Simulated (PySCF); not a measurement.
A GIAO shielding run with PySCF (density fitting, non-relativistic, gas phase) on `CCOc1ccccc1`, C₈H₁₀O:

```
{"job": {"kind": "nmr", "xc": "B3LYP", "basis": "pcSseg-1", "pop": false}, "charge": 0, "multiplicity": 1}
C      3.097173    -0.081906     0.088601
C      1.724135     0.534424     0.188767
O      0.772206    -0.482343    -0.014569
C     -0.539950    -0.173962     0.025641
C     -1.431330    -1.234851    -0.191340
C     -2.801006    -1.011850    -0.167175
C     -3.309160     0.267981     0.072694
C     -2.423111     1.318365     0.287149
C     -1.042156     1.110377     0.265824
H      3.872242     0.683131     0.240933
H      3.245269    -0.536831    -0.901592
H      3.225826    -0.865978     0.848865
H      1.575495     1.000512     1.181263
H      1.596302     1.331063    -0.568489
H     -1.015463    -2.226979    -0.377065
H     -3.483186    -1.848365    -0.338015
H     -4.387058     0.440898     0.091532
H     -2.804108     2.325151     0.476236
H     -0.370447     1.951651     0.437382
```

Hardware: 1 thread of an x86-64 server CPU, shared host. The job also computes ring-centre shieldings.

(1) How large is the calculation?

(2) How long does it take?

(3) And these other runs on the same molecule and hardware: GIAO shielding at PBE0/pcSseg-1?

Results:

(1) 66 electrons, 203 basis functions and 1045 auxiliary functions.

(2) 36 s of wall time, with 13 SCF cycles and 4 response iterations. Times on a shared host scatter by some tens of per cent.

(3) PBE0/pcSseg-1: 203 functions, 47 s.
